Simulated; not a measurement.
Reactions of C5H11F3Hf (`CC(C)(C)[CH2][Hf]([F])([F])[F]`).

Gas-phase electronic energies from the program, PBE0-D4/def2-TZVP geometries. CBS: MP2 limit from def2 TZ/QZ plus the TZ coupled-cluster correction, frozen cores. This one scheme is used for every species. DFT in def2-TZVPP. def2 core potentials past Kr. For Br, Ge, Hf outer-core shells are correlated without core-valence functions, which leaves a few kJ/mol of doubt a bond. Scalar relativity is left out up to krypton. Each species was taken in one conformer, which may not be the lowest.

```tsv
reaction	PBE-D4 (kcal/mol)	CCSD(T)/def2-SVP (kcal/mol)	PBE0-D4 (kcal/mol)
`CC(C)(C)[CH2][Hf]([F])([F])[F]` + H₂ → `[CH3][Hf]([F])([F])[F]` + `CC(C)C`	-15.6	-12.4	-16.4
`CC(C)(C)[CH2][Hf]([F])([F])[F]` + H₂O → `[OH][Hf]([F])([F])[F]` + `CC(C)(C)C`	-41.5	-46.2	-42.3
`CC(C)(C)[CH2][Hf]([F])([F])[F]` + H–F → `CC(C)(C)F` + `[CH3][Hf]([F])([F])[F]`	-1.2	1.6	-0.4
`CC(C)(C)[CH2][Hf]([F])([F])[F]` + HBr → `[F][Hf]([F])([F])[Br]` + `CC(C)(C)C`	-47.5	-46.6	-49.0
`CC(C)(C)[CH2][Hf]([F])([F])[F]` + dimethylamine → `C[N](C)[Hf]([F])([F])[F]` + `CC(C)(C)C`	-27.0	-29.6	-27.1
`CC(C)(C)[CH2][Hf]([F])([F])[F]` + `OCC(F)(F)F` → `FC(F)(F)C[O][Hf]([F])([F])[F]` + `CC(C)(C)C`	-42.1	-47.6	-42.8
`CC(C)(C)[CH2][Hf]([F])([F])[F]` + `C[NH][GeH3]` → `C[N]([GeH3])C(C)(C)C` + `[CH3][Hf]([F])([F])[F]`	2.9	4.3	3.2
`CC(C)(C)[CH2][Hf]([F])([F])[F]` → `[CH3][Hf]([F])([F])[F]` + isobutene	19.0	25.0	21.6
`CC(C)(C)[CH2][Hf]([F])([F])[F]` + CH₃NH₂ → `C[NH][Hf]([F])([F])[F]` + `CC(C)(C)C`	-26.5	-28.6	-26.7
`CC(C)(C)[CH2][Hf]([F])([F])[F]` + tert-butylamine → `CC(C)(C)[NH][Hf]([F])([F])[F]` + `CC(C)(C)C`	-28.0	-31.5	-28.4
```

(1) Give the CCSD(T)/CBS values in the same order. (Estimate.)

Largest T1 diagnostic: 0.016, for `[OH][Hf]([F])([F])[F]`.

Answers

(1) The calculation gave: -14.1, -41.6, 2.6, -48.1, -27.0, -42.9, 3.4, 21.2, -26.3, -28.7 kcal/mol.

Wall-clock times of runs on species here (2 to 22 atoms): PBE-D4/def2-TZVPP single point (22 runs), 0.1 to 17 s each on 2 to 5 threads, plus one NVIDIA H100 GPU for 6 of the runs; PBE0-D4/def2-TZVP vibrational analysis (18 runs), 0.15 s to 5.1 min each on 2 to 4 threads, plus one NVIDIA H100 GPU for 2 of the runs. They ran on various AMD EPYC, Arm Neoverse and Intel Xeon processors (where recorded). Some hosts and some GPUs were shared with other jobs. The program was a development build.
